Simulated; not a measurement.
C, configuration 1s1 2s2 2p2 3p1 (not the ground configuration). All-electron calculation, non-relativistic Kohn-Sham, revTPSS, spin-unpolarised, spherical densities, point nucleus; meta-GGA in the generalised Kohn-Sham scheme. Program: a radial shooting solver on a logarithmic mesh with Libxc functionals.

Normalised radial functions P(r) = r R(r), r in bohr:

| r | 2s | 2p | 3p |
|---|---|---|---|
| 0.01069 | 0.0746 | 0.0011 | 0.0002 |
| 0.01381 | 0.0946 | 0.0018 | 0.0003 |
| 0.0177 | 0.1184 | 0.0030 | 0.0005 |
| 0.02287 | 0.1481 | 0.0049 | 0.0009 |
| 0.0293 | 0.1824 | 0.0078 | 0.0014 |
| 0.03755 | 0.2220 | 0.0126 | 0.0023 |
| 0.04851 | 0.2674 | 0.0203 | 0.0036 |
| 0.06216 | 0.3137 | 0.0321 | 0.0058 |
| 0.0803 | 0.3592 | 0.0508 | 0.0091 |
| 0.1029 | 0.3938 | 0.0782 | 0.0140 |
| 0.1319 | 0.4086 | 0.1183 | 0.0212 |
| 0.1703 | 0.3884 | 0.1772 | 0.0317 |
| 0.2183 | 0.3186 | 0.2550 | 0.0454 |
| 0.2819 | 0.1808 | 0.3583 | 0.0636 |
| 0.3613 | -0.0201 | 0.4779 | 0.0841 |
| 0.463 | -0.2737 | 0.6080 | 0.1055 |
| 0.5981 | -0.5534 | 0.7366 | 0.1243 |
| 0.7664 | -0.7807 | 0.8247 | 0.1321 |
| 0.99 | -0.8993 | 0.8453 | 0.1210 |
| 1.269 | -0.8648 | 0.7809 | 0.0857 |
| 1.626 | -0.7011 | 0.6420 | 0.0240 |
| 2.1 | -0.4586 | 0.4484 | -0.0647 |
| 2.691 | -0.2410 | 0.2644 | -0.1640 |
| 3.476 | -0.0934 | 0.1225 | -0.2656 |
| 4.455 | -0.0277 | 0.0465 | -0.3603 |
| 5.709 | -0.0055 | 0.0129 | -0.4120 |
| 7.374 | -0.0007 | 0.0024 | -0.3804 |
| 9.449 | 0.0000 | 0.0003 | -0.2693 |
| 12.21 | 0.0000 | 0.0000 | -0.1409 |
| 15.64 | 0.0000 | 0.0000 | -0.0552 |
| 20.04 | 0.0000 | 0.0000 | -0.0147 |

2s: eigenvalue -25.803 eV, 1 radial node at r = 0.354 bohr, <r> = 1.32 bohr, 90 % of the charge inside 2.08 bohr. 2p: eigenvalue -16.620 eV, 0 radial nodes, <r> = 1.28 bohr, 90 % of the charge inside 2.15 bohr. 3p: eigenvalue -1.363 eV, 1 radial node at r = 1.75 bohr, <r> = 6.88 bohr, 90 % of the charge inside 10.3 bohr.

Timing: the run behind this took 0.08 s of wall time on one thread (processor not recorded).
